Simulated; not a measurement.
Valence configurations of neutral uranium (all share [Rn]). All-electron calculation, Dirac Kohn-Sham, PBE, spin-unpolarised, spherical densities, finite nucleus; open shells fill j = l - 1/2 first; Fermi nuclear charge, rms radius 5.8571 fm. Program: a radial shooting solver on a logarithmic mesh with Libxc functionals. Energies are relative to 5f3 6d1 7s2; eigenvalues in eV.

valence,E (eV),e(5f5/2),e(6d3/2),e(7p1/2),e(7s1/2)
5f3.5 6d0.5 7s2,-0.185,-2.052,-2.147,-,-3.981
5f3 6d1 7s2,0.000,-3.380,-2.524,-,-4.166
5f4 7s2,0.072,-0.900,-,-,-3.800
5f3 6d2 7s1,1.732,-2.455,-1.976,-,-3.790
5f4 6d1 7s1,2.114,-0.318,-1.452,-,-3.536
5f3 6d1 7s1 7p1,2.665,-4.373,-3.298,-2.045,-4.763
5f3 6d3,3.612,-1.748,-1.573,-,-
5f2 6d1 7s2 7p1,3.944,-8.628,-4.863,-2.434,-5.562
5f5 6d1,5.791,-0.177,-2.007,-,-
5f1 6d1 7s2 7p2,12.586,-14.421,-7.365,-3.252,-6.888

NIST lists [Rn] 5f3 6d1 7s2 as the ground configuration; this level of theory puts 5f3.5 6d0.5 7s2 lower, by 0.185 eV. The energies are those of spherical spin-averaged densities, not of single terms.

Run times: 10 timed runs behind this needed 0.18 to 1.3 s of wall time each (median 0.19 s), on one thread of Arm Neoverse V2. The hosts were shared with other jobs, which can slow a run.
